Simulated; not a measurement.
A set of 12 reactions (ligand exchange), with CCSD(T)/CBS values in kJ/mol:

| reaction | ΔE |
| --- | --- |
| `[BH2][Zn][CH2]C` + H–F → `C[CH2][Zn][F]` + BH₃ | -113.4 |
| `[SiH3]N[SiH3]` + `O[Si]F` → `F[Si]O[SiH3]` + `N[SiH3]` | -42.3 |
| `BSC(F)[SiH3]` + `CS[SiH2]O` → `BO[SiH2]SC` + `FC([SiH3])S` | -38.6 |
| `[OH][AlH][BH][SeH]` + HCl → `[OH][AlH][Cl]` + `B[SeH]` | -182.3 |
| `[CH3][Al]([Cl])[O][SiH3]` + NH₃ → `[CH3][Al]([NH2])[Cl]` + `O[SiH3]` | 69.2 |
| `[CH3][Al]([OH])[SiH2]F` + H₂Se → `[CH3][Al]([OH])[SeH]` + `F[SiH3]` | -134.2 |
| `N[SiH](S)Cl` + H₂S → `S[SiH](S)Cl` + NH₃ | 6.8 |
| `[OH][Hf]([Cl])([Cl])[Cl]` + HI → `[Cl][Hf]([Cl])([Cl])[I]` + H₂O | -12.1 |
| `[CH3][Al]([Cl])[O][SiH3]` + CH₃SH → `C[S][Al]([CH3])[Cl]` + `O[SiH3]` | 51.4 |
| `C[O][GeH]([SH])[Cl]` + HCl → `[SH][GeH]([Cl])[Cl]` + CH₃OH | -26.0 |
| `O[SiH2]O[SiH](F)F` + `[AsH3]` → `O[SiH2][AsH2]` + `O[SiH](F)F` | 101.9 |
| `O=C=[N][SnH3]` + `C[SeH]` → `C[Se][SnH3]` + `N=C=O` | -29.0 |

Gas-phase electronic energies from the program, PBE0-D4/def2-TZVP geometries. CCSD(T)/CBS is the MP2 limit (def2-TZVPP, def2-QZVPP) plus CCSD(T) − MP2 in def2-TZVPP, frozen cores. This one scheme is used for every species. Functionals use def2-TZVPP. B3LYP here is the variant with VWN-RPA as its local correlation; programs differ in this. def2 core potentials past Kr. For As, Ge, Hf, I, Se, Sn outer-core shells are correlated without core-valence functions, which leaves a few kJ/mol of doubt a bond. Scalar relativity is left out up to krypton. Each species was taken in one conformer, which may not be the lowest.

**Question.** Give the mean, mean absolute and largest difference (level minus CCSD(T)/CBS, kJ/mol) for: B3LYP-D4, ωB97X-V, ωB97M-V, r2SCAN, PBE0, B3LYP, HF/def2-TZVPP, MP2/def2-TZVPP, CCSD/def2-TZVPP, CCSD(T)/def2-TZVPP, MP2/def2-QZVPP, SCS-MP2/def2-QZVPP, HF/CBS(def2), MP2/CBS(def2). (An estimate is asked.)

**Answer.** The calculation gave: 
```
             level  mean  mean absolute  largest
          B3LYP-D4   1.1            3.9     12.2
           ωB97X-V   2.1            4.3     18.5
           ωB97M-V   0.9            3.0     14.6
            r2SCAN  -0.5            3.6      9.4
              PBE0  -0.5            6.6    -12.9
             B3LYP   1.1            6.4     18.5
     HF/def2-TZVPP   0.1           16.8    -28.6
    MP2/def2-TZVPP  -1.2            3.1    -10.6
   CCSD/def2-TZVPP   3.4            4.7     11.3
CCSD(T)/def2-TZVPP   3.0            3.3      9.2
    MP2/def2-QZVPP  -3.0            3.5    -11.7
SCS-MP2/def2-QZVPP  -0.9            4.8    -10.1
      HF/CBS(def2)   0.1           18.2    -29.1
     MP2/CBS(def2)  -4.2            4.7    -13.5
```

The largest T1 diagnostic in the set is 0.018, for `N=C=O` (customary mark 0.02).

CCSD(T)/CBS is a level of theory with its own doubt, and the functionals carry their triple-zeta basis error, so these figures describe this set and don't rank the functionals.

Wall times of runs on species here (2 to 12 atoms): PBE0-D4/def2-TZVPP single point (44 runs), 0.15 to 6.5 s each on 2 to 4 threads; B97M-V/def2-TZVPP single point (40 runs), 0.45 to 18 s each on 2 to 4 threads; wB97M-V/def2-TZVPP single point (44 runs), 0.55 to 21 s each on 2 to 4 threads; CCSD(T)/def2-QZVPP single point (19 runs), 0.75 s to 3.2 min each on 2 to 4 threads, plus one NVIDIA H100 GPU for 3 of the runs; PBE0-D4/def2-TZVP relaxation (44 runs), 0.6 s to 2.9 min each on 2 to 4 threads, plus one NVIDIA H100 GPU for 2 of the runs; PBE0-D4/def2-TZVP vibrational analysis (40 runs), 0.8 s to 3.7 min each on 2 to 4 threads, plus one NVIDIA H100 GPU for one of the runs. They ran on various AMD EPYC, Arm Neoverse and Intel Xeon processors (where recorded). Some hosts and some GPUs were shared, and the program was a development build.
